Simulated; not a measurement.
Pt(dmpm)(CO)2 (C7H14O2P2Pt), 26 atoms. Hardware: 6 threads of Intel Xeon on a shared host.

In the def2 sets Pt takes a core potential; there is no spin–orbit coupling.

**Question.** How many basis functions does each of these runs have, and roughly what does it cost? r2SCAN-D4/def2-TZVP, charge 0 singlet, energy, from earlier orbitals; PBE-D4/def2-SVP, charge 0 singlet, energy, from earlier orbitals; PBE0-D4/def2-SVP, charge -1 doublet at the geometry of the charge 0 singlet, energy; PBE-D4/def2-TZVP, charge 1 doublet at the geometry of the charge 0 singlet, energy, from earlier orbitals; PBE-D4/def2-TZVP, charge 0 singlet, energy and forces, from earlier orbitals; BLYP-D4/def2-TZVP, charge 0 singlet, energy, from earlier orbitals; PBE0-D4/def2-TZVP, charge 0 singlet, energy, from earlier orbitals; B3LYP-D4/def2-SVP, charge -1 doublet at the geometry of the charge 0 singlet, energy, from earlier orbitals; PBE0-D4/def2-SVP, charge 0 triplet at the geometry of the charge 0 singlet, energy; PBE0-D4/def2-TZVP, charge 1 doublet at the geometry of the charge 0 singlet, energy; B3LYP-D4/def2-TZVP, charge 0 singlet, energy, from earlier orbitals; r2SCAN-D4/def2-SVP, charge 0 triplet at the geometry of the charge 0 singlet, energy, from earlier orbitals.

**Answer.** Other jobs shared the machine, so times can vary by a factor of up to 3. A dash marks memory too small to be measured apart from the calling script's.

```
                                                                                                        run  functions  fitting or Cholesky vectors  wall time  peak host memory (GiB)
                                           PBE-D4/def2-SVP, charge 0 singlet, energy, from earlier orbitals        264                         2951      7.5 s                       –
                                         BLYP-D4/def2-TZVP, charge 0 singlet, energy, from earlier orbitals        477                         3114       16 s                     1.4
                               PBE-D4/def2-TZVP, charge 0 singlet, energy and forces, from earlier orbitals        477                         3114       23 s                     1.4
                                       r2SCAN-D4/def2-TZVP, charge 0 singlet, energy, from earlier orbitals        477                         3114       29 s                     1.5
B3LYP-D4/def2-SVP, charge -1 doublet at the geometry of the charge 0 singlet, energy, from earlier orbitals        264                         2653       31 s                     1.5
  PBE-D4/def2-TZVP, charge 1 doublet at the geometry of the charge 0 singlet, energy, from earlier orbitals        477                         3114       32 s                     1.6
                                        B3LYP-D4/def2-TZVP, charge 0 singlet, energy, from earlier orbitals        477                         3156       35 s                       3
                                         PBE0-D4/def2-TZVP, charge 0 singlet, energy, from earlier orbitals        477                         3156       40 s                       3
                         PBE0-D4/def2-SVP, charge 0 triplet at the geometry of the charge 0 singlet, energy        264                         2653       42 s                     1.6
                        PBE0-D4/def2-SVP, charge -1 doublet at the geometry of the charge 0 singlet, energy        264                         2653       44 s                     1.7
r2SCAN-D4/def2-SVP, charge 0 triplet at the geometry of the charge 0 singlet, energy, from earlier orbitals        264                         2951       82 s                     1.6
                        PBE0-D4/def2-TZVP, charge 1 doublet at the geometry of the charge 0 singlet, energy        477                         3318       82 s                     3.8
```
